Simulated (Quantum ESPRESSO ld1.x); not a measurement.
Species: U3+. Configuration: [Rn] 5f2 7p1 (not the ground configuration).

Calculated with ld1.x of Quantum ESPRESSO 7.5: Dirac Kohn-Sham, LDA (Slater exchange, Perdew-Zunger correlation), spin-unpolarised, spherical densities, point nucleus; open shells are shared between the two j in proportion to 2j + 1.

Energy parts (hartree):
| part | energy |
|---|---|
| total | -28066.97 |
| kinetic | 34436.75 |
| electron-nucleus | -72411.10 |
| Hartree | 10370.77 |
| exchange-correlation | -463.39 |

Orbitals (lengths in bohr, moments of r in powers of bohr):
1s1/2: occ. 2; eigenvalue (hartree) -4254.8533; <r^2> 0.0002616; <r> 0.01364
2s1/2: occ. 2; eigenvalue (hartree) -795.5902; <r^2> 0.003856; <r> 0.05652
2p1/2: occ. 2; eigenvalue (hartree) -767.2114; <r^2> 0.002658; <r> 0.04577
2p3/2: occ. 4; eigenvalue (hartree) -626.6155; <r^2> 0.003823; <r> 0.05601
3s1/2: occ. 2; eigenvalue (hartree) -201.6655; <r^2> 0.02496; <r> 0.1472
3p1/2: occ. 2; eigenvalue (hartree) -188.7785; <r^2> 0.02242; <r> 0.1383
3p3/2: occ. 4; eigenvalue (hartree) -156.3873; <r^2> 0.02855; <r> 0.1567
3d3/2: occ. 4; eigenvalue (hartree) -135.9811; <r^2> 0.02142; <r> 0.1351
3d5/2: occ. 6; eigenvalue (hartree) -129.4086; <r^2> 0.02305; <r> 0.1405
4s1/2: occ. 2; eigenvalue (hartree) -52.1993; <r^2> 0.1158; <r> 0.3201
4p1/2: occ. 2; eigenvalue (hartree) -46.4025; <r^2> 0.1156; <r> 0.3184
4p3/2: occ. 4; eigenvalue (hartree) -37.9473; <r^2> 0.1433; <r> 0.3551
4d3/2: occ. 4; eigenvalue (hartree) -28.7150; <r^2> 0.1427; <r> 0.3518
4d5/2: occ. 6; eigenvalue (hartree) -27.1607; <r^2> 0.1515; <r> 0.3628
4f5/2: occ. 6; eigenvalue (hartree) -15.0179; <r^2> 0.1453; <r> 0.3521
4f7/2: occ. 8; eigenvalue (hartree) -14.6128; <r^2> 0.1496; <r> 0.3575
5s1/2: occ. 2; eigenvalue (hartree) -12.4923; <r^2> 0.4973; <r> 0.6669
5p1/2: occ. 2; eigenvalue (hartree) -10.2384; <r^2> 0.5407; <r> 0.6938
5p3/2: occ. 4; eigenvalue (hartree) -8.2217; <r^2> 0.6707; <r> 0.7730
5d3/2: occ. 4; eigenvalue (hartree) -4.9242; <r^2> 0.8496; <r> 0.8651
5d5/2: occ. 6; eigenvalue (hartree) -4.6241; <r^2> 0.9050; <r> 0.8929
6s1/2: occ. 2; eigenvalue (hartree) -2.8167; <r^2> 2.330; <r> 1.446
6p1/2: occ. 2; eigenvalue (hartree) -2.1420; <r^2> 2.851; <r> 1.596
6p3/2: occ. 4; eigenvalue (hartree) -1.7787; <r^2> 3.615; <r> 1.798
5f5/2: occ. 0.857143; eigenvalue (hartree) -1.2059; <r^2> 2.103; <r> 1.327
5f7/2: occ. 1.14286; eigenvalue (hartree) -1.1703; <r^2> 2.193; <r> 1.354
7p1/2: occ. 0.333333; eigenvalue (hartree) -0.7291; <r^2> 14.40; <r> 3.604
7p3/2: occ. 0.666667; eigenvalue (hartree) -0.6560; <r^2> 17.28; <r> 3.951

The highest occupied level is 7p3/2 at -17.851 eV. Summed over all electrons, <r^2> = 64.08 bohr^2, which gives a Langevin (diamagnetic) susceptibility term of -50.8 x 10^-6 cm^3/mol.

Time and hardware: the calculation behind this needed 1.3 s on one thread (processor not recorded).
